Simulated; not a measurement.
Q: Rn+, configuration [Hg] 6p5 (the NIST ground configuration). Calculated with a radial shooting solver on a logarithmic mesh with Libxc functionals: Dirac Kohn-Sham, HCTH/407, spin-unpolarised, spherical densities, finite nucleus; open shells fill j = l - 1/2 first; Fermi nuclear charge, rms radius 5.6915 fm.

Spin-orbit splittings of the eigenvalues, e(l+1/2) - e(l-1/2), with zeta = 2 splitting/(2l+1) and mean radii in bohr:

shell  occ.  splitting (eV)  zeta (eV)  <r> j=l-1/2  <r> j=l+1/2
2p        6            2750       1833      0.05102      0.06044
3p        6           622.3      414.9       0.1532       0.1703
3d       10           130.6      52.22       0.1474       0.1525
4p        6           156.7      104.5       0.3560       0.3912
4d       10           29.27      11.71       0.3918       0.4028
4f       14               ?          ?       0.4032       0.4090
5p        6           32.92      21.95       0.8097       0.8935
5d       10           4.484      1.794        1.052        1.086
6p        5           4.012      2.675        2.141        2.433

Estimate the 4f splitting.

A: 7.097 eV (zeta = 2.028 eV).

The run behind this took 0.2 s of wall time on one thread (processor not recorded).
